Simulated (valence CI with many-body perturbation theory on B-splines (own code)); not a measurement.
# Ra XVIII: what the settings do

Calculated by relativistic CI+MBPT: three valence electrons over a frozen Dirac-Fock core [Xe] 4f14, a basis of 6 s, 6 p, 5 d, 5 f, 1 g functions for each j, with the one-electron correlation potential Σ1 (screened to all orders), the two-electron term Σ2, the three-electron term Σ3, Breit, model QED; selected single and double excitations, second order for the rest, scaled by the run's own slope (own B-spline code, finite nucleus).

No measured spectrum was set against this ion. As an estimate, terms of the open shell hold to 2 to 4 % of their energy, and close levels can change places. The list stops below the first excitations out of the core. Only levels of the ground parity were solved; by the run's estimate the other parity begins above the list, which can be wrong where configurations are misplaced.

The reference run has the lowest level (5d3/2^3) J=3/2 and an ionisation energy of 383.013 eV. Its largest variational space holds 3079 state functions.

Levels are named by their leading jj configuration (3d3/2^4 stands for four electrons in 3d with j = 3/2), which in mixed levels can hold well under half, so a name can repeat and another be missing. Letters in brackets count levels of one name in rising energy.

Changed runs:
A. scale of Σ2 1 → 0.5; three-electron term on → off
B. Breit term on → off
C. highest l with Σ1, explicit Σ2 and valence Breit (higher l get mean screening factors) 3 → 2
D. cutoff of virtual states (hartree) 15488 → 22.22 (bad on purpose)

Excitation energies of the reference run in cm⁻¹, and shifts in cm⁻¹:

| Level | Reference | A | B | C | D |
| --- | --- | --- | --- | --- | --- |
| (5d3/2^2 5d5/2) J=5/2 [a] | 45505 | -202 | +954 | -101 | -120 |
| (5d3/2^2 5d5/2) J=3/2 | 55835 | -142 | +879 | +14 | -91 |
| (5d3/2^2 5d5/2) J=7/2 | 60505 | +271 | +1067 | -7.8 | -112 |
| (5d3/2^2 5d5/2) J=9/2 | 62860 | +592 | +1045 | +14 | -98 |
| (5d3/2^2 5d5/2) J=1/2 | 63364 | -31 | +926 | +64 | -84 |
| (5d3/2^2 5d5/2) J=5/2 [b] | 93326 | +401 | +1116 | +288 | -73 |
| (5d3/2 5d5/2^2) J=7/2 [a] | 106651 | -110 | +1876 | +3.3 | -227 |
| (5d3/2 5d5/2^2) J=9/2 | 112724 | +57 | +1995 | -4.9 | -226 |
| (5d3/2 5d5/2^2) J=3/2 [a] | 119914 | -322 | +1858 | +187 | -214 |
| (5d3/2 5d5/2^2) J=1/2 | 123991 | -548 | +1886 | +175 | -216 |
| (5d3/2 5d5/2^2) J=11/2 | 128225 | +824 | +2033 | +118 | -201 |
| (5d3/2 5d5/2^2) J=5/2 [a] | 129176 | +865 | +1752 | +235 | -150 |
| Ionisation energy (eV) | 383.013 | -0.532 | +0.214 | -0.045 | -0.413 |

Cost: 5 timed runs behind this took 41 to 59 s of wall time each (median 57 s), on one thread of Arm Neoverse V1. The hosts were shared, so the times are rough.
